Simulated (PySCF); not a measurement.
GaH5O3, neutral, multiplicity 1. Atoms are numbered in the order given.

```xyz
9

Ga     0.3118     0.3660     0.0000
H      1.7438     0.9819     0.0000
O     -0.7261     0.2313     1.4834
H     -0.4451     0.7337     2.2521
O     -0.7261     0.2313    -1.4834
H     -0.4451     0.7337    -2.2521
O      0.2283    -1.7470     0.0000
H     -0.3641    -1.7592    -0.7748
H     -0.3641    -1.7592     0.7748
```

Coordinates come from a PBE0-D3(BJ)/def2-SVP optimisation. The structure was generated by enumeration; whether it is a known compound was not checked. Other conformers were not sampled.

The numbers are results of B3LYP/def2-TZVP run with PySCF, not measurements.

ESP charges are fitted to the potential on shells at 1.4 to 2.0 van der Waals radii. Atomic charges (e):

```csv
atom,IAO,ESP fit,meta-Löwdin,Mulliken
Ga1,?,0.85,0.80,0.55
H2,-0.18,-0.22,-0.10,-0.11
O3,?,-0.78,-0.76,-0.63
H4,0.35,0.37,0.33,0.30
O5,?,-0.78,-0.76,-0.63
H6,0.35,0.37,0.33,0.30
O7,?,-0.69,-0.57,-0.51
H8,0.39,0.44,0.37,0.36
H9,0.39,0.44,0.37,0.36
```

Question: Some entries are withheld; supply them. (Estimate from the structure and the level; the computed values follow.)

Answer: 
- Ga1, IAO: 0.93
- O3, IAO: -0.81
- O5, IAO: -0.81
- O7, IAO: -0.62
